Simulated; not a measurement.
A set of 12 reactions (bond dissociation), with CCSD(T)/CBS values in kJ/mol:

| reaction | ΔE |
| --- | --- |
| `F[SiH](F)[SeH]` → F• + `F[SiH][SeH]`• | 675.6 |
| `C[O][Mg][Br]` → `[Mg][Br]`• + `C[O]`• | 429.6 |
| `O[SiH2]C(F)F` → `F[CH]F`• + `O[SiH2]`• | 365.0 |
| `[CH3][AlH][Br]` → `[AlH][Br]`• + `[CH3]`• | 362.0 |
| `[OH][In]([Cl])[Br]` → Cl• + `[OH][In][Br]`• | 378.8 |
| `BO[SiH2]C#C` → `B[O]`• + `C#C[SiH2]`• | 476.0 |
| `O[SiH2]S` → H• + `O[SiH2][S]`• | 397.9 |
| `BS[SiH2]C` → `[BH2]`• + `C[SiH2][S]`• | 483.4 |
| `C[NH][SnH3]` → `C[NH]`• + `[SnH3]`• | 308.6 |
| `O=[C](O)[GaH2]` → `O=[C]O`• + `[GaH2]`• | 333.7 |
| `CC[C@@H](C)[C@H](C)CC` → 2 `C[CH]CC`• | 378.9 |
| `F[SiH2][CH2][GeH3]` → `[CH2][GeH3]`• + `F[SiH2]`• | 414.9 |

Computed with an electronic-structure code on PBE0-D4/def2-TZVP structures; ΔE is electronic, products minus reactants. CCSD(T)/CBS adds triple-zeta CCSD(T) − MP2 to the extrapolated MP2 energy (def2 sets, frozen cores). This one scheme is used for every species, atoms too. Functionals use def2-TZVPP. No spin–orbit coupling; open shells (•) take unrestricted orbitals. Spin–orbit coupling would lower the free atoms: a little for Cl, F. Elements past krypton have def2 core potentials. For Br, Ga, Ge, In, Mg, Se, Sn outer-core shells are correlated without core-valence functions, so the limit isn't a true one: a few kJ/mol of doubt a bond, and 10 to 20 or more in all where bonds break to atoms. Scalar relativity is left out up to krypton. One conformer a species, not always the lowest.

Q: Give the mean, mean absolute and largest difference (level minus CCSD(T)/CBS, kJ/mol) for: PBE-D4, r2SCAN-D4, ωB97X-V, ωB97M-V, B2PLYP, r2SCAN, PBE0, MP2/def2-TZVPP, CCSD/def2-TZVPP, CCSD(T)/def2-TZVPP, HF/def2-QZVPP, MP2/def2-QZVPP, SCS-MP2/def2-QZVPP, HF/CBS(def2). (Best estimate.)

A: the program gave:
```csv
level,mean,mean absolute,largest
PBE-D4,-28.8,28.9,-71.6
r2SCAN-D4,-36.4,36.4,-62.3
ωB97X-V,-10.1,10.6,-33.1
ωB97M-V,-7.9,9.5,-27.1
B2PLYP,-25.4,25.4,-41.4
r2SCAN,-38.3,38.3,-64.2
PBE0,-33.8,33.8,-60.1
MP2/def2-TZVPP,8.1,10.8,51.8
CCSD/def2-TZVPP,-23.7,23.7,-40.3
CCSD(T)/def2-TZVPP,-15.0,15.0,-32.8
HF/def2-QZVPP,-130.2,130.2,-165.5
MP2/def2-QZVPP,16.9,17.5,61.5
SCS-MP2/def2-QZVPP,10.7,10.7,56.8
HF/CBS(def2),-130.2,130.2,-165.2
```

The largest T1 diagnostic in the set is 0.040, for `B[O]`• (customary mark 0.045).

CCSD(T)/CBS is a level of theory with its own doubt, and the functionals carry their triple-zeta basis error, so these figures describe this set and don't rank the functionals.

Wall times of runs on species here (2 to 26 atoms): PBE-D4/def2-TZVPP single point (32 runs), 0.45 to 14 s each on 2 to 6 threads, plus one NVIDIA H100 GPU for one of the runs; wB97X-V/def2-TZVPP single point (32 runs), 1.1 to 33 s each on 2 to 6 threads, plus one NVIDIA H100 GPU for one of the runs; CCSD(T)/def2-QZVPP single point (11 runs), 5.5 to 88 s each on 2 threads, plus one NVIDIA H100 GPU for 4 of the runs; PBE0-D4/def2-TZVP vibrational analysis (29 runs), 1.7 s to 3.5 min each on 2 to 4 threads. They ran on various AMD EPYC, Arm Neoverse and Intel Xeon processors (where recorded). Some hosts and some GPUs were shared, and the program was a development build.
